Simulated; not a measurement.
One composition, many first guesses: H6O2Si3, drawn as O1[SiH2]O[SiH2][SiH2]1. Multiplicity 1 throughout.

Atoms are numbered as in this geometry, which each start damages in one way:

```xyz
11

O     -1.5939     0.0495     0.5266
Si    -0.4613     1.3423     0.7312
O      1.1624     0.7769     0.9303
Si     1.3086    -0.5107    -0.1889
Si    -0.7923    -1.0651    -0.4966
H     -0.8413     2.1243     1.9165
H     -0.5243     2.2310    -0.4399
H      1.9124    -0.0326    -1.4414
H      2.0650    -1.6217     0.4067
H     -1.1904    -0.8514    -1.8958
H     -1.0450    -2.4424    -0.0488
```
Charge 0, spin multiplicity 1.

The numbers are results of PBE0/def2-TZVP, restricted, not measurements.

|  | start | first stationary point | final structure | point group | ΔE (kcal/mol) |
|---|---|---|---|---|---|
| A | every atom displaced at random, sigma 0.10 A | minimum | same bonds | C2v | 0.0 |
| B | all coordinates scaled by 1.20 | minimum | same bonds | C2v | 0.0 |
| C | all coordinates scaled by 1.40 | minimum | same bonds | C2v | 0.0 |
| D | all coordinates scaled by 0.85 | minimum | same bonds | C2v | 0.0 |
| E | bond Si2-H6 stretched by 1.4 A | minimum | same bonds | C2v | 0.0 |
| F | positions of O3 and Si5 exchanged | minimum | lost O–Si, Si–O, Si–H, Si–H; formed O–H, Si–Si, O–H, Si–H (bonds: 2 H–O, 5 H–Si, 2 O–Si, 2 Si–Si) | C1 | 77.7 |
| G | H10 moved onto Si2 | minimum | O=[SiH][SiH2]O[SiH3] | Cs | 62.7 |

ΔE is the electronic energy of the final structure above the lowest one found. Bonds are judged by distance (1.2 times the sum of covalent radii, 1.32 for bridging hydrogen, 1.5 where pieces are held stiffly; atoms across a flat four-ring of two O, N, S or halogen bridges, and doubly bridged s-block atoms, are not joined). These are local relaxations, not a global search.
